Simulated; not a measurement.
input.yaml

```yaml
crystal:
  periodic: [false, false, false]
  atoms:
    - { symbol: B, position_ang: [0.0, 0.0, 0.0] }
    - { symbol: F, position_ang: [0.0, 0.0, 1.67] }
    - { symbol: Cl, position_ang: [1.6108, 0.0, -0.93] }
    - { symbol: H, position_ang: [-1.0305, 0.0, -0.595] }
    - { symbol: O, position_ang: [0.3647, 1.5813, 0.5392] }
    - { symbol: H, position_ang: [1.1213, 1.5436, 1.2072] }
    - { symbol: H, position_ang: [0.2309, 1.0013, 1.5024] }
basis:
  gaussian: { orbitals: def2-SVP }
hamiltonian:
  xc: pbe0
  dispersion: d4
relax:
  f_tol: 0.15
  max_steps: 25
  restrain:
    - { distance: [0, 4], at: 1.41, k: 30.0 }
    - { distance: [6, 1], at: 0.92, k: 30.0 }
    - { distance: [0, 1], at: 2.52, k: 30.0 }
    - { distance: [6, 4], at: 2.21, k: 30.0 }
```

Run as:

```bash
$ dft run input.yaml --threads 1 --pin off --max-ram 2048MiB --backend cpu --events-out ev --progress --plain --runs-dir out
```

Hardware: 1 thread of Arm Neoverse V1, with other jobs on the host.

Task: Roughly how long does this run take, and how much memory?

Result: 35 s, with a peak of 0.13 GiB, for 10 ionic steps.
